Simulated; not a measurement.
**What each rung costs, and what it gives**

Saddle point of C₂H₈GaN, singlet (C₂H₈GaN ([CH3][Ga]([CH3])[NH2]) → CH₄GaN ([CH3][Ga][NH]) + CH₄; bonds formed: C2–H4; bonds broken: Ga1–C2, N3–H4), PBE0-D4/def2-TZVP structure:

```xyz
12
angstrom
Ga -0.3003 -0.5747 -0.3905
C 0.5181 0.5318 1.4272
N -0.5084 -1.8492 0.7985
H 0.0464 -0.7400 1.4340
C -0.2391 0.5465 -1.9769
H 1.4938 0.7759 0.9962
H -0.1481 1.3957 1.3380
H 0.6913 0.4034 2.5016
H -0.8766 -2.7886 0.7130
H -0.8711 1.4249 -1.8349
H -0.5906 -0.0049 -2.8500
H 0.7847 0.8791 -2.1558
```

Barriers are electronic and count from the start structure reached by relaxing down the imaginary mode.

Computed with an electronic-structure code (basis: as named in each row); correlated methods freeze the cores. Filled d shells of the heavier atoms are correlated. The def2 sets are not built for correlating such inner shells, so the correlated values are less sure here. B3LYP uses VWN-RPA correlation. Extrapolation: Hartree–Fock as exp(−7.88 √X), correlation as X^−2.97.

Times are rough, for one single point on 8 threads of a shared host (AMD EPYC 7R43).

The estimate by CCSD(T) at an estimated basis limit (MP2 extrapolated from triple and quadruple zeta, plus CCSD(T) − MP2 in triple zeta) is 75.98 kcal/mol.

```tsv
method	basis	time (s)	barrier (kcal/mol)	method less estimate
HF	STO-3G	under 1	115.67	39.69
SPW92	def2-SVP	under 1	62.60	-13.38
PBE-D4	STO-3G	under 1	64.95	-11.03
PBE-D4	def2-SVP	under 1	65.74	-10.24
B3LYP-D4	6-31G	under 1	79.52	3.53
PBE0-D4	def2-SVP	under 1	73.76	-2.22
SPW92	def2-TZVPP	under 1	63.38	-12.60
PBE-D4	def2-TZVPP	1	66.50	-9.48
BLYP-D4	def2-TZVPP	1	68.69	-7.29
B3LYP-D4	def2-TZVPP	1	74.48	-1.51
BHLYP-D4	def2-TZVPP	1	82.59	6.61
CAM-B3LYP-D4	def2-TZVPP	2	77.91	1.93
PBE0-D4	def2-TZVPP	2	73.70	-2.29
wB97M-V	def2-SVP	2	77.13	1.15
r2SCAN-D4	def2-TZVPP	2	71.27	-4.71
r2SCAN0-D4	def2-TZVPP	2	76.43	0.45
PBE-QIDH	def2-TZVPP	3	76.91	0.93
B2PLYP	def2-TZVPP	3	74.74	-1.25
wB97X-V	def2-TZVPP	3	78.74	2.75
wB97M-V	def2-TZVPP	3	77.09	1.10
RPA on PBE	def2-TZVPP	4	74.58	-1.40
B97M-V	def2-TZVPP	4	74.09	-1.89
CCSD(T)	def2-SVP	5	77.96	1.98
MP2	def2-QZVPP	16	73.76	-2.22
CCSD(T)	def2-TZVPP	76	76.17	0.19
```

All methods are single points on the PBE0-D4 structures.

The T1 diagnostic stays at or below 0.020.

Labels in which every atom is bracketed show which atoms are joined, not bond orders.
